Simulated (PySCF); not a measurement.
C2H5 (SMILES [CH2]C), doublet, at a GFN2-xTB geometry; B3LYP/6-31G* run with PySCF.

This input is right and runs as meant.

The PySCF input:
```python
from pyscf import gto, scf, dft

mol = gto.M(
    atom='''
C 
C  1 1.470730
H  1 1.072086 2 120.550018
H  1 1.072086 3 118.472059 2 -172.534322
H  2 1.099532 1 111.322944 3 -86.189274
H  2 1.089820 5 106.717996 1 -121.559706
H  2 1.089820 6 109.388388 5 115.094844
''',
    basis='6-31g*',
    spin=1,
    verbose=4,
)

mf = dft.UKS(mol)
mf.xc = 'b3lyp'
mf.kernel()
mf.analyze()
```

It converges to -79.15568 Eh.

Edit:
```diff
 mf = dft.UKS(mol)
-mf.xc = 'b3lyp'
+mf.XC = 'b3lyp'
 mf.kernel()
```

Question: What happens when this is run?

Answer: The functional was set on a name that is no attribute, so the default LDA ran. The run ends without an error, but with the wrong result: -78.36285 Eh against -79.15568 Eh for the correct input (497.5 kcal/mol). Signs: functional in use LDA,VWN in place of b3lyp.

Edit:
```diff
 mf = dft.UKS(mol)
-mf.xc = 'b3lyp'
+mf0 = mf
+mf = mf0.density_fit(auxbasis='def2-universal-jkfit')
+mf0.xc = 'b3lyp'
 mf.kernel()
```

Question: What happens when this is run?

Answer: xc was set on the first object after density_fit() had made a second one. The run ends without an error, but with the wrong result: -78.36290 Eh against -79.15568 Eh for the correct input (497.5 kcal/mol). Signs: functional in use LDA,VWN in place of b3lyp.

Edit:
```diff
     basis='6-31g*',
-    spin=1,
 )
```

Question: What happens when this is run?

Answer: spin was left out for an open shell. The program stops before any SCF cycle: `RuntimeError: Electron number 17 and spin 0 are not consistent`.

Edit:
```diff
 mf = dft.UKS(mol)
-mf.xc = 'b3lyp'
+mf.xc = 'b3lp'
 mf.kernel()
```

Question: What happens when this is run?

Answer: The functional is misspelt as b3lp. The program stops before any SCF cycle: `KeyError: "LibXCFunctional: name 'B3LP' not found."`.
